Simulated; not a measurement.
Reactions of `CB(N)O[SiH3]`.

Isolated molecules relaxed with PBE0-D4/def2-TZVP; ΔE leaves out vibrations. CCSD(T)/CBS is the MP2 limit (def2-TZVPP, def2-QZVPP) plus CCSD(T) − MP2 in def2-TZVPP, frozen cores. This one scheme is used for every species. def2 core potentials past Kr. For Br, Te outer-core shells are correlated without core-valence functions, which leaves a few kJ/mol of doubt a bond. Scalar relativity is left out up to krypton. Each species was taken in one conformer, which may not be the lowest.

```csv
reaction,HF/CBS(def2) (kcal/mol)
`CB(N)O[SiH3]` + NH₃ → `NB(N)O[SiH3]` + CH₄,-22.3
`CB(N)O[SiH3]` + H₂S → `CB(S)O[SiH3]` + NH₃,13.1
`CB(N)O[SiH3]` + HBr → `CB(N)Br` + `O[SiH3]`,10.3
`CB(N)O[SiH3]` + H₂Te → `CB(N)[TeH]` + `O[SiH3]`,22.1
`CB(N)O[SiH3]` + `O=C[SiH](O)O` → `CO[SiH](O)C=O` + `NBO[SiH3]`,19.4
`CB(N)O[SiH3]` + CH₄ → `CB(C)O[SiH3]` + NH₃,29.8
`CB(N)O[SiH3]` + CH₃OH → `COB(C)O[SiH3]` + NH₃,-6.3
`CB(N)O[SiH3]` + `CC1N[SiH2]1` → `CC1[SiH2]N1[SiH3]` + `CB(N)O`,6.6
`CB(N)O[SiH3]` + `O[SiH3]` → `NB(O[SiH3])O[SiH3]` + CH₄,-31.8
`CB(N)O[SiH3]` + CH₃SH → `CSB(C)N` + `O[SiH3]`,18.8
```

(1) Give the CCSD(T)/CBS values in the same order. (An estimate is asked.)

Largest T1 diagnostic: 0.014, for `O=C[SiH](O)O`.

## Answers

(1) The calculation gave: -19.1, 9.9, 7.4, 15.6, 24.0, 27.8, -6.6, 5.3, -28.0, 12.9 kcal/mol.

Wall times of runs on species here (2 to 15 atoms): PBE0-D4/def2-TZVPP single point (23 runs), 0.25 to 17 s each on 2 to 4 threads, plus one NVIDIA H100 GPU for 2 of the runs; PBE0-D4/def2-TZVP vibrational analysis (17 runs), 1.5 s to 5.7 min each on 2 to 4 threads. They ran on various AMD EPYC, Arm Neoverse and Intel Xeon processors (where recorded). Some hosts and some GPUs were shared, and the program was a development build.
